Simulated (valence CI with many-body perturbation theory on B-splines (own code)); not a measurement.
Results of a calculation; reference values are marked as such.
Energy levels of Og87+

Level of theory: relativistic CI+MBPT: three valence electrons over a frozen Dirac-Fock core [Ar] 3d10, a basis of 11 s, 11 p, 10 d, 8 f, 5 g, 2 h functions for each j, with the one-electron correlation potential Σ1 (screened to all orders), the two-electron term Σ2, the three-electron term Σ3, Breit, model QED; selected single and double excitations, second order for the rest, scaled by the run's own slope (own B-spline code, finite nucleus).

The last digits are not significant, and no measured levels were compared; by estimate large intervals hold to a few tenths of a per cent, small ones and those within an open d or f shell to about a per cent. The list stops below the first excitations out of the core. The start configuration was taken from a lighter ion of the sequence.

Levels 1 to 45 of 60, with energies above the lowest level, (4s^2 4p1/2) J=1/2. "Leading %" is the weight of the configuration and term that name the level; weights of strongly mixed levels are sums over their largest components and can fall short. In the jj column 3d3/2^4 stands for four electrons in 3d with j = 3/2.

| No. | Configuration | Term | J | E (eV) | Leading % | g | Second component | Leading jj |
| --- | --- | --- | --- | --- | --- | --- | --- | --- |
| 1 | 4s2 4p | 2P° | 1/2 | 0.0 | 100 | 0.640 |  | 4s^2 4p1/2 (100 %) |
| 2 | 4s 4p2 | 4P | 1/2 | 222.4 | 46 | 2.005 | 33 % 4s 4p2 2S | 4s 4p1/2^2 (100 %) |
| 3 | 4s2 4p | 2P° | 3/2 | 1330.5 | 100 | 1.317 |  | 4s^2 4p3/2 (100 %) |
| 4 | 4s 4p2 | 4P | 3/2 | 1523.9 | 86 | 1.600 | 11 % 4s 4p2 2D | 4s 4p1/2 4p3/2 (100 %) |
| 5 | 4s 4p2 | 2D | 5/2 | 1541.4 | 65 | 1.317 | 34 % 4s 4p2 4P | 4s 4p1/2 4p3/2 (100 %) |
| 6 | 4s 4p2 | 2D | 3/2 | 1561.8 | 54 | 1.023 | 39 % 4s 4p2 2P | 4s 4p1/2 4p3/2 (96 %) |
| 7 | 4s 4p2 | 2P | 1/2 | 1564.9 | 67 | 1.309 | 32 % 4s 4p2 4P | 4s 4p1/2 4p3/2 (100 %) |
| 8 | 4s2 4d | 2D | 3/2 | 1663.7 | 96 | 0.791 |  | 4s^2 4d3/2 (96 %) |
| 9 | 4p3 | 2P° | 3/2 | 1784.1 | 47 | 1.304 | 26 % 4p3 2D° | 4p1/2^2 4p3/2 (95 %) |
| 10 | 4s 4p 4d | 4F° | 3/2 | 1840.3 | 74 | 0.513 | 19 % 4s 4p 4d 2D° | 4s 4p1/2 4d3/2 (98 %) |
| 11 | 4s 4p 4d | 2F° | 5/2 | 1858.1 | 38 | 1.000 | 37 % 4s 4p 4d 4F° | 4s 4p1/2 4d3/2 (100 %) |
| 12 | 4s 4p 4d | 4D° | 1/2 | 1882.9 | 52 | 0.425 | 42 % 4s 4p 4d 2P° | 4s 4p1/2 4d3/2 (100 %) |
| 13 | 4s2 4d | 2D | 5/2 | 1884.1 | 99 | 1.185 |  | 4s^2 4d5/2 (99 %) |
| 14 | 4s 4p 4d | 2P° | 3/2 | 1888.1 | 33 | 1.217 | 26 % 4s 4p 4d 4D° | 4s 4p1/2 4d3/2 (97 %) |
| 15 | 4s 4p 4d | 4P° | 5/2 | 2079.1 | 38 | 1.344 | 32 % 4s 4p 4d 4D° | 4s 4p1/2 4d5/2 (100 %) |
| 16 | 4s 4p 4d | 2F° | 7/2 | 2093.9 | 42 | 1.222 | 35 % 4s 4p 4d 4F° | 4s 4p1/2 4d5/2 (99 %) |
| 17 | 4p2 4d | 2D | 3/2 | 2095.0 | 44 | 0.780 | 32 % 4p2 4d 4F | 4p1/2^2 4d3/2 (99 %) |
| 18 | 4s 4p 4d | 2F° | 5/2 | 2104.5 | 49 | 1.034 | 25 % 4s 4p 4d 2D° | 4s 4p1/2 4d5/2 (99 %) |
| 19 | 4s 4p 4d | 2P° | 3/2 | 2107.0 | 40 | 1.122 | 30 % 4s 4p 4d 2D° | 4s 4p1/2 4d5/2 (99 %) |
| 20 | 4s2 4f | 2F° | 5/2 | 2212.4 | 99 | 0.843 |  | 4s^2 4f5/2 (99 %) |
| 21 | 4s2 4f | 2F° | 7/2 | 2285.8 | 99 | 1.129 |  | 4s^2 4f7/2 (99 %) |
| 22 | 4p2 4d | 2D | 5/2 | 2331.7 | 37 | 1.182 | 18 % 4p2 4d 4D | 4p1/2^2 4d5/2 (98 %) |
| 23 | 4s 4p 4f | 4G | 5/2 | 2403.8 | 67 | 0.690 | 11 % 4s 4p 4f 2F | 4s 4p1/2 4f5/2 (100 %) |
| 24 | 4s 4p 4f | 2G | 7/2 | 2419.5 | 37 | 0.982 | 36 % 4s 4p 4f 4G | 4s 4p1/2 4f5/2 (99 %) |
| 25 | 4s 4p 4f | 2D | 5/2 | 2429.0 | 31 | 1.057 | 25 % 4s 4p 4f 2F | 4s 4p1/2 4f5/2 (99 %) |
| 26 | 4s 4p 4f | 4F | 3/2 | 2429.6 | 46 | 0.650 | 42 % 4s 4p 4f 2D | 4s 4p1/2 4f5/2 (100 %) |
| 27 | 4s 4p 4f | 4D | 7/2 | 2481.5 | 39 | 1.219 | 28 % 4s 4p 4f 4F | 4s 4p1/2 4f7/2 (100 %) |
| 28 | 4s 4p 4f | 2G | 9/2 | 2497.2 | 42 | 1.171 | 32 % 4s 4p 4f 4G | 4s 4p1/2 4f7/2 (100 %) |
| 29 | 4s 4p 4f | 2G | 7/2 | 2501.9 | 43 | 1.045 | 28 % 4s 4p 4f 2F | 4s 4p1/2 4f7/2 (100 %) |
| 30 | 4s 4p 4f | 2D | 5/2 | 2504.9 | 42 | 1.068 | 29 % 4s 4p 4f 2F | 4s 4p1/2 4f7/2 (98 %) |
| 31 | 4p2 4f | 2F° | 5/2 | 2655.6 | 42 | 0.841 | 29 % 4p2 4f 4G° | 4p1/2^2 4f5/2 (100 %) |
| 32 | 4p2 4f | 2F° | 7/2 | 2733.7 | 38 | 1.129 | 17 % 4p2 4f 4F° | 4p1/2^2 4f7/2 (100 %) |
| 33 | 4s 4p2 | 4P | 5/2 | 2863.5 | 65 | 1.444 | 34 % 4s 4p2 2D | 4s 4p3/2^2 (100 %) |
| 34 | 4s 4p2 | 2S | 1/2 | 2894.9 | 67 | 1.963 | 21 % 4s 4p2 4P | 4s 4p3/2^2 (100 %) |
| 35 | 4s 4p2 | 2P | 3/2 | 2899.5 | 57 | 1.186 | 32 % 4s 4p2 2D | 4s 4p3/2^2 (100 %) |
| 36 | 4p3 | 4S° | 3/2 | 3104.0 | 55 | 1.447 | 44 % 4p3 2D° | 4p1/2 4p3/2^2 (98 %) |
| 37 | 4p3 | 2D° | 5/2 | 3106.8 | 93 | 1.179 |  | 4p1/2 4p3/2^2 (93 %) |
| 38 | 4p3 | 2P° | 1/2 | 3122.6 | 96 | 0.647 |  | 4p1/2 4p3/2^2 (96 %) |
| 39 | 4s 4p 4d | 4D° | 3/2 | 3188.2 | 45 | 1.252 | 33 % 4s 4p 4d 4P° | 4s 4p3/2 4d3/2 (100 %) |
| 40 | 4s 4p 4d | 4P° | 1/2 | 3188.9 | 82 | 2.172 | 16 % 4s 4p 4d 4D° | 4s 4p3/2 4d3/2 (100 %) |
| 41 | 4s 4p 4d | 4D° | 5/2 | 3189.6 | 41 | 1.208 | 25 % 4s 4p 4d 4F° | 4s 4p3/2 4d3/2 (96 %) |
| 42 | 4s 4p 4d | 2F° | 7/2 | 3197.4 | 47 | 1.195 | 42 % 4s 4p 4d 4F° | 4s 4p3/2 4d3/2 (99 %) |
| 43 | 4s 4p 4d | 2D° | 3/2 | 3219.8 | 58 | 0.982 | 17 % 4s 4p 4d 4P° | 4s 4p3/2 4d3/2 (98 %) |
| 44 | 4s 4p 4d | 2F° | 5/2 | 3225.3 | 64 | 0.951 | 16 % 4s 4p 4d 2D° | 4s 4p3/2 4d3/2 (97 %) |
| 45 | 4s 4p 4d | 2P° | 1/2 | 3229.2 | 70 | 0.579 | 23 % 4s 4p 4d 4D° | 4s 4p3/2 4d3/2 (96 %) |

The ionisation energy to 4s2 1S_0 of the next ion comes out as 9137.3 eV. All 60 levels together are meant to be complete up to 3493.0 eV.

The calculation behind this took 52 s of wall time on one thread of Intel Xeon Platinum 8488C (Sapphire Rapids). The host was shared, so the time is rough.
